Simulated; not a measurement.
An input meant for SbBr3 (charge 0, singlet).

```yaml
crystal:
  periodic: [false, false, false]
  atoms:
    - {symbol: Sb, position_ang: [-0.004382, 0.005067, 0.908470]}
    - {symbol: Br, position_ang: [2.221991, -0.030307, -0.292105]}
    - {symbol: Br, position_ang: [-1.083969, 1.935784, -0.318803]}
    - {symbol: Br, position_ang: [-1.133650, -1.910554, -0.297562]}
basis:
  gaussian: {orbitals: def2-mTZVP}
total_charge: 4
hamiltonian: {xc: {name: B97M-V}}
scf: {omitted_lower_state_checks: [starts]}
output: {forces: true}
```

```sh
$ dft run in.yaml --threads 4 --pin off --events-out ev --progress --plain --max-ram 3916MiB
```

Output, abridged:

```
Functional definition: B97M-V
1470 factors; their error is unknown
mean field evaluation 1: about -216563.2690 eV, gradient 4.7e1 eV
mean field evaluation 2: about -216548.1231 eV, gradient 8.5e1 eV
mean field evaluation 4: about -216551.9247 eV, gradient 5.8e1 eV
mean field evaluation 8: about -216569.5914 eV, gradient 1.9e-1 eV
mean field evaluation 16: about -216569.5914 eV, gradient 1.3e-4 eV
mean field -216569.59140403 eV, -7958.7856879565 hartree, gradient 2.3e-6 eV, S^2 0.000000; 0 other end points of the search recorded, 0 dependent functions left out
reference -216569.59146937 eV, -7958.7856903579 hartree; 62, 62 occupied and 82, 82 virtual orbitals, 1470 factors
Total energy: -216569.59146937 eV, -7958.7856903579 hartree
Atom 0 at    -0.004382     0.005067     0.908470 Å, force     0.000525    -0.000388    -0.070274 eV/Å
Atom 1 at     2.221991    -0.030307    -0.292105 Å, force     1.090944    -0.013927     0.028759 eV/Å
Atom 2 at    -1.083969     1.935784    -0.318803 Å, force    -0.533525     0.952226     0.015540 eV/Å
Atom 3 at    -1.133650    -1.910554    -0.297562 Å, force    -0.557945    -0.937911     0.025975 eV/Å
Dipole moment:     0.000025    -0.000064    -0.011568 e Å
Checks for a lower state left out: starts
```

(1) What is wrong with this run?

Results:

(1) The charge is far from what the species holds (4 typed, 0 meant). The calculation finished and met its thresholds. The result belongs to that input, not to the species as meant.

The calculation behind this (4 atoms in its input) needed 4.1 s on 4 threads of Intel Xeon 6975P-C. The host was shared, so the time is rough. The program was a development build.
